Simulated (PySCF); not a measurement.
BeCl$_{2}$, singlet, at a GFN2-xTB geometry (such geometries of metal compounds can be far from the true shape).

The PySCF input:
```python
from pyscf import gto, scf, dft
from pyscf.prop import polarizability

mol = gto.Mole()
mol.atom = '''
    Be    0.000000    0.000000    0.000000
    Cl    0.000000    0.000000    1.762967
    Cl   -0.000000   -0.000000   -1.762967
'''
mol.basis = '6-31g*'
mol.charge = 0
mol.spin = 0
mol.verbose = 3
mol.build()

mf = dft.RKS(mol)
mf.xc = 'b3lyp'
mf.kernel()
alpha = mf.Polarizability().polarizability()[2, 2]
print('alpha_zz =', alpha)
```

Q: What does this run give for the HOMO-LUMO gap, HOMO energy, nuclear repulsion energy, dipole moment, Mulliken (on the basis functions themselves) charges in atom order, polarisability along z?

A: 
The HOMO-LUMO gap is 9.24 eV, the HOMO energy is -9.22 eV and the nuclear repulsion energy comes out as 84.1957 Eh. The dipole moment comes out as 0.00 D and the Mulliken (on the basis functions themselves) charges in atom order is Be1 0.30, Cl2 -0.15, Cl3 -0.15. The polarisability along z is 46.5 bohr³.
